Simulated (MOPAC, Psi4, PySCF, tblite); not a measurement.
Interaction energy of C4H12O3Si ··· H2 (SMILES CO[Si](C)(OC)OC and [H][H]). Monomers: optimised at B3LYP-D3(BJ) (def2-SVP and def2-TZVP), held rigid. Orientation: lowest of the rigid-body minima from ten starts at GFN2-xTB. Only R, the distance of the centres of mass, is varied, so the lowest point isn't the relaxed dimer.

- GFN2-xTB (tblite)
- RHF/3-21G = restricted Hartree-Fock/3-21G, no counterpoise correction in PySCF
- PM6, restricted, heats of formation (MOPAC)
- wB97X-D/def2-TZVP, counterpoise-corrected (Psi4)

Interaction energies in kJ/mol; the last columns give the difference from wB97X-D:

| R / Å | GFN2-xTB | RHF/3-21G | PM6 | wB97X-D/def2-TZVP | GFN2-xTB − wB97X-D/def2-TZVP | RHF/3-21G − wB97X-D/def2-TZVP | PM6 − wB97X-D/def2-TZVP |
|---|---|---|---|---|---|---|---|
| 2.94 | -2.10 | 6.30 | 0.87 | 0.15 | -2.25 | 6.15 | 0.73 |
| 3.18 | -4.55 | 1.20 | -0.39 | -2.82 | -1.73 | 4.02 | 2.43 |
| 3.37 | -4.93 | -0.44 | -0.72 | -3.47 | -1.46 | 3.03 | 2.75 |
| 3.58 | -4.65 | -1.06 | -0.79 | -3.39 | -1.26 | 2.33 | 2.60 |
| 3.80 | -4.06 | -1.13 | -0.70 | -2.99 | -1.07 | 1.85 | 2.28 |
| 4.03 | -3.38 | -1.00 | -0.54 | -2.51 | -0.87 | 1.51 | 1.97 |
| 4.34 | -2.55 | -0.77 | -0.32 | -1.92 | -0.63 | 1.15 | 1.60 |
| 4.91 | -1.46 | -0.45 | -0.10 | -1.11 | -0.35 | 0.66 | 1.00 |
| 5.57 | -0.77 | -0.26 | -0.03 | -0.58 | -0.19 | 0.32 | 0.54 |
| 6.58 | -0.31 | -0.13 | -0.01 | -0.25 | -0.06 | 0.12 | 0.24 |
| 7.85 | -0.12 | -0.06 | 0.00 | -0.11 | -0.02 | 0.04 | 0.10 |

GFN2-xTB is furthest from wB97X-D/def2-TZVP at 2.94 (-2.25 kJ/mol, below); its mean absolute difference over the points is 0.90 kJ/mol.

RHF/3-21G is furthest from wB97X-D/def2-TZVP at 2.94 (6.15 kJ/mol, above); its mean absolute difference over the points is 1.93 kJ/mol.

PM6 is furthest from wB97X-D/def2-TZVP at 3.37 (2.75 kJ/mol, above); its mean absolute difference over the points is 1.48 kJ/mol.
